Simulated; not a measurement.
The numbers below are computed, except where a source is named.
Species: Sm XLII. Configuration: [Ar] 3d2.5 4s0.5 (fractional occupations, a model configuration). Code: a radial shooting solver on a logarithmic mesh with Libxc functionals. Model: scalar-relativistic Kohn-Sham, PBE, spin-polarised, spherical densities, finite nucleus; open shells are filled with parallel spins first (spin-orbit coupling, left out, can overturn this in heavy ions); Fermi nuclear charge, rms radius 5.0819 fm.

Normalised radial functions P(r) = r R(r), r in bohr:

| r | 3s down | 3p down |
|---|---|---|
| 0.002982 | 0.4996 | 0.0347 |
| 0.003362 | 0.5412 | 0.0426 |
| 0.003791 | 0.5839 | 0.0523 |
| 0.004274 | 0.6273 | 0.0641 |
| 0.004819 | 0.6706 | 0.0784 |
| 0.00539 | 0.7099 | 0.0946 |
| 0.006078 | 0.7498 | 0.1155 |
| 0.006853 | 0.7856 | 0.1408 |
| 0.007726 | 0.8155 | 0.1711 |
| 0.008711 | 0.8372 | 0.2074 |
| 0.009822 | 0.8480 | 0.2505 |
| 0.01107 | 0.8447 | 0.3013 |
| 0.01239 | 0.8262 | 0.3565 |
| 0.01397 | 0.7863 | 0.4248 |
| 0.01575 | 0.7222 | 0.5030 |
| 0.01775 | 0.6307 | 0.5914 |
| 0.02002 | 0.5090 | 0.6894 |
| 0.02257 | 0.3556 | 0.7961 |
| 0.02525 | 0.1838 | 0.9012 |
| 0.02846 | -0.0285 | 1.0164 |
| 0.03209 | -0.2650 | 1.1289 |
| 0.03618 | -0.5163 | 1.2314 |
| 0.0408 | -0.7691 | 1.3143 |
| 0.046 | -1.0056 | 1.3659 |
| 0.05145 | -1.1921 | 1.3741 |
| 0.05801 | -1.3317 | 1.3268 |
| 0.06541 | -1.3840 | 1.2084 |
| 0.07375 | -1.3253 | 1.0079 |
| 0.08315 | -1.1387 | 0.7196 |
| 0.09375 | -0.8182 | 0.3460 |
| 0.1049 | -0.4066 | -0.0686 |
| 0.1182 | 0.1288 | -0.5602 |
| 0.1333 | 0.7169 | -1.0650 |
| 0.1503 | 1.2966 | -1.5378 |
| 0.1695 | 1.7999 | -1.9293 |
| 0.1911 | 2.1626 | -2.1936 |
| 0.2154 | 2.3379 | -2.2982 |
| 0.241 | 2.3169 | -2.2422 |
| 0.2717 | 2.1134 | -2.0322 |
| 0.3063 | 1.7709 | -1.7067 |
| 0.3454 | 1.3592 | -1.3225 |
| 0.3894 | 0.9505 | -0.9399 |
| 0.4391 | 0.6011 | -0.6077 |
| 0.4911 | 0.3547 | -0.3682 |
| 0.5537 | 0.1791 | -0.1923 |
| 0.6243 | 0.0789 | -0.0882 |
| 0.7039 | 0.0299 | -0.0350 |
| 0.7936 | 0.0096 | -0.0118 |
| 0.8948 | 0.0025 | -0.0033 |
| 1.001 | 0.0006 | -0.0008 |
| 1.128 | 0.0001 | -0.0002 |
| 1.272 | 0.0000 | 0.0000 |
| 1.435 | 0.0000 | 0.0000 |

3s down: eigenvalue -3623.8 eV, 2 radial nodes at r = 0.0280, 0.115 bohr, <r> = 0.240 bohr, 90 % of the charge inside 0.349 bohr. 3p down: eigenvalue -3373.0 eV, 1 radial node at r = 0.103 bohr, <r> = 0.235 bohr, 90 % of the charge inside 0.348 bohr.

Cost: the run behind this took 0.1 s of wall time on one thread (processor not recorded).
